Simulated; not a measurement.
Isolated molecules relaxed with PBE0-D4/def2-TZVP; ΔE leaves out vibrations. CCSD(T)/CBS is the MP2 limit (def2-TZVPP, def2-QZVPP) plus CCSD(T) − MP2 in def2-TZVPP, frozen cores. This one scheme is used for every species. DFT in def2-TZVPP. B3LYP here is the variant with VWN-RPA as its local correlation; programs differ in this. One conformer a species, not always the lowest.

Consider the silylene formation by 1,1-elimination: `O[SiH](O)C[SiH](O)Cl` → `C[SiH](O)Cl` + `O[Si]O`.

`O[SiH](O)C[SiH](O)Cl`:

```xyz
14

O    -1.334    1.835   -0.442
Si   -0.340    1.176    0.675
O    -1.069   -0.054    1.523
C     1.139    0.346   -0.088
Si    0.724   -1.269   -0.904
O     0.055   -2.304    0.158
Cl   -0.611   -0.825   -2.442
H    -1.505    1.302   -1.225
H    -0.012    2.288    1.595
H    -1.867    0.159    2.010
H     1.598    1.028   -0.811
H     1.878    0.140    0.695
H     1.858   -1.957   -1.550
H    -0.515   -1.865    0.806
```

`C[SiH](O)Cl`:

Z-matrix (Å, degrees):
```
C
Si 1 1.852
H 1 1.092 2 110.4
H 1 1.093 2 110.2 3 119.9
H 1 1.093 2 111.1 3 -119.8
O 2 1.636 1 113.3 3 -178.2
Cl 2 2.066 1 107.5 3 60.3
H 2 1.477 1 112.9 3 -58.5
H 6 0.958 2 118.5 1 -65.6
```

`O[Si]O`:

```xyz
5

O    -1.407    0.434    0.151
Si   -0.223   -0.464    0.848
O     0.995   -0.210   -0.255
H    -1.195    0.886   -0.674
H     1.830   -0.646   -0.070
```

| level | ΔE (kcal/mol) | difference from CCSD(T)/CBS |
| --- | --- | --- |
| PBE-D4 | 38.4 | -2.1 |
| r2SCAN-D4 | 43.2 | 2.7 |
| PBE0-D4 | 42.4 | 1.9 |
| B3LYP-D4 | 38.4 | -2.1 |
| ωB97X-V | 42.0 | 1.5 |
| ωB97M-V | 38.7 | -1.8 |
| B2PLYP | 36.3 | -4.2 |
| PBE | 34.3 | -6.2 |
| r2SCAN | 42.1 | 1.6 |
| PBE0 | 38.7 | -1.8 |
| B3LYP | 31.9 | -8.6 |
| HF/def2-TZVPP | 35.4 | -5.1 |
| MP2/def2-TZVPP | 42.9 | 2.4 |
| SCS-MP2/def2-TZVPP | 39.9 | -0.6 |
| CCSD/def2-TZVPP | 38.8 | -1.7 |
| CCSD(T)/def2-TZVPP | 39.6 | -0.9 |
| HF/def2-QZVPP | 35.2 | -5.3 |
| MP2/def2-QZVPP | 43.4 | 2.9 |
| SCS-MP2/def2-QZVPP | 40.4 | -0.1 |
| HF/CBS(def2) | 35.1 | -5.4 |
| MP2/CBS(def2) | 43.8 | 3.3 |
| CCSD/CBS(def2) | 39.7 | -0.8 |
| CCSD(T)/CBS | 40.5 | 0 |

Largest T1 diagnostic among the species: 0.015.

From PBE to PBE0 (25 % exact exchange), in def2-TZVPP and without D4, ΔE moves by +4.4 kcal/mol. The D4 term adds +6.5 kcal/mol with B3LYP and +3.6 kcal/mol with PBE0; it sums over pairs of atoms, weighted by their polarisabilities, and B3LYP, whose exchange is more repulsive, gets the larger term. In def2-TZVPP, CCSD(T) changes the Hartree–Fock value by +4.2 kcal/mol (the triples alone add +0.8 kcal/mol) and MP2 changes it by +7.5 kcal/mol.

CCSD(T)/CBS has its own doubt, a few kJ/mol and more with outer-core shells, so smaller differences from it don't rank the levels.

Wall times of runs on species here (5 to 14 atoms): PBE-D4/def2-TZVPP single point (3 runs), 0.65 to 11 s each on 2 threads, plus one NVIDIA H100 GPU for one of the runs; B3LYP-D4/def2-TZVPP single point (3 runs), 0.95 to 14 s each on 2 threads, plus one NVIDIA H100 GPU for one of the runs; B97M-V/def2-TZVPP single point (2 runs), 1.8 to 13 s each on 2 threads; MP2/def2-QZVPP single point (2 runs), 15 to 25 s each on 2 threads, plus one NVIDIA H100 GPU for one of the runs; PBE0-D4/def2-TZVP relaxation (3 runs), 5.5 to 84 s each on 2 threads, plus one NVIDIA H100 GPU for one of the runs; CCSD(T)/def2-QZVPP single point, 2.1 min on 2 threads. The processor was AMD EPYC 7R13 (where recorded). Some hosts and some GPUs were shared, and the program was a development build.
